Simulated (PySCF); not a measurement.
# Core binding energy against partial charge

Species: C3H8N2Si.
Numbering: `[CH:1]#[C:2][CH2:3][NH:4][SiH2:5][NH2:6]`

Binding energies: delta-SCF UKS SCAN, pcX-2 on the ionised atom, pcseg-1 elsewhere, spin-free X2C in PySCF. Charges: PBE0/pcSseg-1 ground-state density, for the ionised atom.

```json
{"atom": "C1", "environment": "terminal alkyne carbon", "C 1s (eV)": "290.06", "Mulliken (e)": "-0.333", "IAO (e)": "-0.250", "Hirshfeld (e)": "-0.123", "ESP (e)": "-0.479"}
{"atom": "C2", "environment": "alkyne carbon", "C 1s (eV)": "290.50", "Mulliken (e)": "+0.102", "IAO (e)": "-0.046", "Hirshfeld (e)": "-0.048", "ESP (e)": "+0.057"}
{"atom": "C3", "environment": "sp3 carbon bound to nitrogen", "C 1s (eV)": "292.35", "Mulliken (e)": "+0.045", "IAO (e)": "-0.157", "Hirshfeld (e)": "-0.006", "ESP (e)": "-0.099"}
```

Question: How well does each charge scheme correlate with the binding energies over these sites?

Answer: Hirshfeld: r = 0.87, slope 17.9 eV per e; Mulliken: r = 0.55, slope 2.8 eV per e; ESP: r = 0.41, slope 1.8 eV per e; IAO: r = 0.13, slope 1.5 eV per e. Hirshfeld charges have the highest r, on only 3 points.

Question: The point-charge model writes a binding energy as kq + V + constant, with V the potential of the other atoms' charges at the site. What does it give with the ESP charges?

Answer: V = Σ 14.40 eV Å × q/r over all other atoms: +5.30 eV at C1, -3.65 eV at C2, +0.35 eV at C3. Fitting binding energy − V to q gives k = 17.8 eV per e and leaves an rms residual of 0.27 eV, against 0.91 eV for the fit on q alone. The model has no term for differences in relaxation between sites.

The unrestricted hole states depart most from a pure doublet (⟨S²⟩ = 0.75; over 0.85 named) for C 1s of C2 (0.85), which makes this value less certain. Geometry: GFN2-xTB, one conformer, isolated molecule.

Conformer computed: `[CH:1]#[C:2][CH2:3][NH:4][SiH2:5][NH2:6]`: C2–C3–N4–Si5 82°, C3–N4–Si5–N6 180°, H–N6–Si5–N4 -48°, H–N6–Si5–N4 178°.

Cost: of two timed runs behind this (inputs of 14 atoms), the shorter took 30 s of wall time and the longer 2.9 min, on one thread of Arm Neoverse N1. Of these: PBE0/pcSseg-1 NMR shielding, 30 s. The hosts were shared with other jobs.
